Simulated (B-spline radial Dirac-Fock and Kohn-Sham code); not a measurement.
Ionisation of each subshell: Ac⁴²⁺

System: the Ac⁴²⁺ ion, [Kr] 4d10 4f1; nuclear rms radius 5.6697 fm (A = 227).

These are calculated numbers from a radial finite-basis atomic code; the model is Dirac-Fock ΔSCF + Breit + QED. No correlation. Energies are counted from the vacuum level.

All terms are in eV, carry their sign (relaxation lowers the binding energy) and add up to the binding energy; ⟨r⟩ is the mean radius of the orbital in the initial state.

| subshell | −ε (Koopmans) | relaxation | Gaunt | retardation | self-energy | vacuum polarisation | binding energy | ⟨r⟩ (bohr) |
| --- | --- | --- | --- | --- | --- | --- | --- | --- |
| K (1s) | 109325.3 | -73.79 | -474.18 | 45.62 | -298.81 | 71.18 | 108595.3 | 0.014 |
| L1 (2s) | 21820.9 | -33.53 | -57.78 | 4.54 | -47.75 | 10.90 | 21697.2 | 0.059 |
| L2 (2p1/2) | 21054.9 | -39.01 | -97.12 | 9.68 | -3.44 | 1.11 | 20926.2 | 0.048 |
| L3 (2p3/2) | 17802.2 | -33.67 | -63.17 | 14.67 | -4.30 | -0.33 | 17715.4 | 0.058 |
| M1 (3s) | 6857.4 | -10.88 | -12.02 | 0.95 | -11.37 | 2.57 | 6826.7 | 0.154 |
| M2 (3p1/2) | 6514.1 | -12.04 | -19.83 | 1.67 | -1.11 | 0.29 | 6483.1 | 0.145 |
| M3 (3p3/2) | 5752.3 | -10.11 | -12.72 | 3.05 | -1.17 | -0.10 | 5731.2 | 0.162 |
| M4 (3d3/2) | 5211.2 | -12.66 | -8.97 | 0.82 | 0.72 | -0.11 | 5191.0 | 0.140 |
| M5 (3d5/2) | 5055.4 | -11.94 | -6.43 | 0.90 | 0.32 | -0.10 | 5038.2 | 0.145 |
| N1 (4s) | 2913.7 | -1.98 | -3.61 | 0.35 | -3.43 | 0.78 | 2905.8 | 0.319 |
| N2 (4p1/2) | 2758.0 | -2.12 | -5.78 | 0.53 | -0.32 | 0.09 | 2750.4 | 0.316 |
| N3 (4p3/2) | 2527.9 | -1.71 | -3.65 | 0.96 | -0.35 | -0.03 | 2523.1 | 0.343 |
| N4 (4d3/2) | 2278.6 | -1.93 | -2.44 | 0.29 | 0.20 | -0.03 | 2274.7 | 0.333 |
| N5 (4d5/2) | 2232.7 | -1.77 | -1.70 | 0.32 | 0.08 | -0.03 | 2229.6 | 0.341 |
| N6,7 (4f) | 1947.9 | -2.16 | -0.35 | 0.09 | 0.16 | -0.02 | 1945.6 | 0.316 |

For the deepest level, K (1s), the Breit terms make up -0.395 % of the binding energy, QED -0.210 % and orbital relaxation -0.068 %.

Spin-orbit splittings: 2p 3210.8 eV, 3p 751.8 eV, 3d 152.8 eV, 4p 227.3 eV, 4d 45.10 eV.

Going to the tabulated ground configuration of the next ion removes an electron from N6,7 (4f), computed at 1945.6 eV. NIST lists 1970 ± 100 eV as the ionisation energy of this species (theoretical), +24.35 eV from the computed value, within the stated uncertainty.
